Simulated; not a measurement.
Abstraction of F: CH2BrF + C2H5O → CH2Br + C2H5FO

Species: CH2BrF (bromofluoromethane) `FCBr`, singlet; C2H5O (methoxymethyl) `[CH2]OC`, doublet; CH2Br `[CH2]Br`, doublet; C2H5FO (methoxymethyl fluoride) `COCF`, singlet. A radical takes F: the energy is the difference in strength between two C–F bonds in different surroundings.

Shapes, held fixed at every level: PBE0-D4/def2-TZVP. Flexible molecules stand in one conformer, not always the lowest. Programs: an electronic-structure code. The zero-point and thermal change to 298 K, harmonic and unscaled (PBE0-D4/def2-TZVP), is -1.0 kJ/mol.

```csv
level,kind,ΔH(298 K) (kJ/mol),less CCSD(T)/def2-TZVPP
HF/def2-SVP,Hartree–Fock,-41.4,-11.4
HF/def2-TZVPP,Hartree–Fock,-35.1,-5.1
r2SCAN-D4/def2-TZVPP,meta-GGA,-26.6,+3.4
r2SCAN0-D4/def2-TZVPP,global hybrid,-29.5,+0.5
wB97M-V/def2-TZVPP,range-separated hybrid,-25.0,+5.0
MP2/def2-TZVPP,perturbation theory,-28.6,+1.4
CCSD(T)/def2-SVP,coupled cluster or CI,-33.2,-3.2
CCSD(T)/def2-TZVPP,coupled cluster or CI,-30.0,0.0
```

The highest level, CCSD(T)/def2-TZVPP, gives ΔH(298 K) = -30.0 kJ/mol; the levels span -41.4 to -25.0. The column of differences is taken from that level and isn't an error. No measured value is set beside it here. Open shells run unrestricted unless RO is named. Relativity is left out for Br unless named. Correlated rows may include outer-core shells of Br, which these sets cover unevenly.

Time and hardware: 24 timed runs behind this (inputs of 4 to 9 atoms) took 0.7 s to 1.7 min of wall time each (median 5.1 s), on 2 to 4 threads of Arm Neoverse V1 (where recorded). Of these: CCSD(T)/def2-SVP single point (4 runs), 0.7 to 3.9 s each; PBE0-D4/def2-TZVP vibrational analysis (4 runs), 14 to 73 s each. The times give a sense of scale, and aren't a controlled comparison. Some hosts were shared with other jobs. The program was a development build.
